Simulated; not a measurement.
Results of a calculation; reference values are marked as such.
All-electron atom: the bromine ion Br3+ in [Ar] 3d10 4s2 4p2. Level of theory: non-relativistic Kohn-Sham, Tao-Mo meta-GGA, spin-polarised, spherical densities, point nucleus; open shells are filled with parallel spins first; meta-GGA in the generalised Kohn-Sham scheme (a radial shooting solver on a logarithmic mesh with Libxc functionals).

Local quantities along the radius. ELF = 1/(1 + alpha^2) is the electron localisation function; alpha = (tau - tau_W)/tau_unif compares the Pauli kinetic energy density with that of the uniform gas (summed over spins); r v_xc is r times the local exchange-correlation potential of spin up (hartree bohr, multiplicative part alone); 4 pi r^2 rho is in e/bohr; -r V(r) is the screened charge that the Kohn-Sham potential of spin up presents (atomic units).

| r (bohr) | ELF | alpha | r v_xc | 4 pi r^2 rho | -r V(r) |
|---|---|---|---|---|---|
| 0.002131 | 1.000 | 0.01759 | -0.1104 | 1.456 | 34.74 |
| 0.002775 | 1.000 | 0.01869 | -0.1316 | 2.360 | 34.65 |
| 0.003613 | 1.000 | 0.02022 | -0.1582 | 3.774 | 34.53 |
| 0.004705 | 1.000 | 0.02242 | -0.1913 | 5.928 | 34.38 |
| 0.006127 | 0.999 | 0.02565 | -0.2319 | 9.101 | 34.17 |
| 0.007978 | 0.999 | 0.03058 | -0.2806 | 13.56 | 33.91 |
| 0.01039 | 0.999 | 0.03847 | -0.3375 | 19.44 | 33.58 |
| 0.01353 | 0.997 | 0.05190 | -0.4011 | 26.50 | 33.14 |
| 0.01761 | 0.994 | 0.07659 | -0.4675 | 33.89 | 32.59 |
| 0.02293 | 0.984 | 0.1264 | -0.5282 | 39.99 | 31.89 |
| 0.02986 | 0.947 | 0.2372 | -0.5643 | 42.80 | 31.01 |
| 0.03889 | 0.800 | 0.4995 | -0.5378 | 41.32 | 29.89 |
| 0.05023 | 0.488 | 1.024 | -0.4632 | 37.34 | 28.56 |
| 0.06541 | 0.295 | 1.545 | -0.5213 | 35.23 | 27.09 |
| 0.08517 | 0.397 | 1.232 | -0.6416 | 39.41 | 25.41 |
| 0.1109 | 0.668 | 0.7051 | -0.8176 | 47.78 | 23.51 |
| 0.1444 | 0.787 | 0.5208 | -0.9628 | 50.90 | 21.37 |
| 0.188 | 0.666 | 0.7079 | -0.8583 | 42.49 | 18.86 |
| 0.2448 | 0.309 | 1.494 | -0.7559 | 30.70 | 16.26 |
| 0.3188 | 0.321 | 1.455 | -0.8967 | 28.89 | 13.77 |
| 0.4151 | 0.662 | 0.7145 | -1.127 | 34.29 | 11.32 |
| 0.5406 | 0.779 | 0.5320 | -1.284 | 32.12 | 9.098 |
| 0.7039 | 0.671 | 0.7004 | -1.086 | 20.13 | 7.145 |
| 0.9166 | 0.315 | 1.475 | -0.7991 | 9.202 | 5.695 |
| 1.184 | 0.216 | 1.906 | -0.8324 | 4.839 | 4.938 |
| 1.542 | 0.630 | 0.7662 | -1.123 | 3.485 | 4.639 |
| 2.007 | 0.812 | 0.4810 | -0.8574 | 1.995 | 4.027 |
| 2.614 | 0.628 | 0.7691 | -0.6088 | 0.6475 | 3.643 |
| 3.404 | 0.156 | 2.327 | -0.3506 | 0.1025 | 3.354 |
| 4.432 | 0.006 | 12.57 | -0.1612 | 0.006786 | 3.161 |
| 5.771 | 0.000 | 135.2 | -0.06610 | 0.0001519 | 3.066 |

On this mesh the ELF has minima near r = 0.065, 0.28, 1.0 bohr, which separate the shells, and maxima near 0.14 (0.79), 0.54 (0.78), 2.0 (0.81).

The run behind this needed 0.21 s on one thread (processor not recorded).
